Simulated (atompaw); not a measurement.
## PBE PAW (atompaw) dataset for fermium (Fm), scalar-relativistic all-electron reference.

```
Element                 : fermium (Fm)
Generator               : atompaw 4.2.0.5
Type                    : PAW
Functional              : PBE
Relativity              : scalar-relativistic
Frozen core             : [Xe] 4f14 5d10 5f11
Valence charge          : 11
Reference configuration : 6s2 6p6 6d1 7s2 7p0
Partial waves           : 6s (bound): rc 1.45 bohr; 7s (bound): rc 3.00 bohr; 6p (bound): rc 2.68 bohr; 7p (bound, empty): rc 3.00 bohr; 6d (bound): rc 3.00 bohr; 6d channel at 0.55 Ry: rc 3.00 bohr
Local potential         : bessel scheme, radius 2.40 bohr
Core correction         : smooth core density matched at 2.90 bohr
Augmentation charge     : sinc compensation charge, radius 2.35 bohr; PAW radius 3.00 bohr; waves and projectors: custom rrkj gramschmidtortho
```

Poles of the logarithmic derivatives, all-electron (AE) and pseudo (PS). s: poles at -4.7, 1.7 (AE) and -4.7, 1.4 (PS) Ry. p: poles at -2.0, 3.5 (AE) and -2.0, 3.7 (PS) Ry. d: poles at 0.7 (AE) and 0.7 (PS) Ry. Test radius 3.01 bohr.

- Cutoffs needed: 18 Ry and 35 Ry (the cutoffs (Ry, on a coarse ladder) from which the occupation-weighted sum of valence levels, in a spherical-Bessel basis at the reference potential, stays within 10 and 1 mRy of its value at 400 Ry)
- Ghost test: no extra level below or beside the all-electron valence levels (s, p, d, f tested) (spherical-Bessel basis up to 400 Ry, 20 bohr box)
- Lowest eigenvalue of the overlap operator: 0.36 (s channel)
- Overlap eigenvalues printed by atompaw (projector basis): 0.0266, 0.224, 1.05, 3.93, 7.8, 197
- Share of each valence orbital outside the PAW sphere: 6s 0 %, 7s 65 %, 6p 2 %, 7p 94 %, 6d 46 %

Run time: the atompaw run behind this needed 43 s of wall time on one thread (processor not recorded).
